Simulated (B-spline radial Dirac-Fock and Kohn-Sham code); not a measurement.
# Two-hole binding energies of Ra⁶⁵⁺

System: radium as Ra⁶⁵⁺ in the configuration [Ar] 3d5.

Input of the calculation (task.json; shells as n, l, electrons):

```json
{"items": [{
  "Z": 88,
  "q": 65,
  "cfg": [[1, 0, 2], [2, 0, 2], [2, 1, 6], [3, 0, 2], [3, 1, 6], [3, 2, 5]],
  "A": 226,
  "rrms": 5.7211,
  "do": ["binding", "quiet", "double"]
}]}
```

Run with: `python xray_run.py task.json out`

Method: Dirac-Fock ΔSCF + Breit + QED. Computed with a radial B-spline solver. U is the two-hole binding energy less the two single-hole energies, the effective repulsion of the holes after relaxation. Each two-hole energy is an average over J within one jj subconfiguration.

| holes | E(a) (eV) | E(b) (eV) | E(ab) (eV) | U (eV) |
| --- | --- | --- | --- | --- |
| 1s⁻² | 108736.6 | 108736.6 | ? | ? |
| 1s⁻¹ 2p1/2⁻¹ | 108736.6 | 23203.7 | 132611.1 | 670.8 |
| 1s⁻¹ 2p3/2⁻¹ | 108736.6 | 20129.0 | 129388.8 | 523.3 |
| 1s⁻¹ 3p1/2⁻¹ | 108736.6 | 8729.8 | 117730.2 | 263.8 |
| 2s⁻² | 23920.9 | 23920.9 | 48230.4 | 388.5 |
| 2s⁻¹ 2p1/2⁻¹ | 23920.9 | 23203.7 | 47504.4 | 379.8 |
| 2p1/2⁻² | 23203.7 | 23203.7 | 46894.7 | 487.3 |
| 2p1/2⁻¹ 2p3/2⁻¹ | 23203.7 | 20129.0 | 43742.2 | 409.6 |
| 2s⁻¹ 3p1/2⁻¹ | 23920.9 | 8729.8 | 32861.9 | 211.1 |
| 2s⁻¹ 3p3/2⁻¹ | 23920.9 | 7953.1 | 32068.2 | 194.1 |
| 2p1/2⁻¹ 3p3/2⁻¹ | 23203.7 | 7953.1 | 31359.2 | 202.3 |
| 2p3/2⁻¹ 3s⁻¹ | 20129.0 | 9033.1 | 29360.2 | 198.2 |
| 2p3/2⁻¹ 3p1/2⁻¹ | 20129.0 | 8729.8 | 29071.4 | 212.6 |
| 3p3/2⁻² | 7953.1 | 7953.1 | 16054.3 | 148.0 |

Problem. Give the missing two-hole energy and U.

Solution. E(ab) = 219442.9 eV and U = 1969.8 eV.
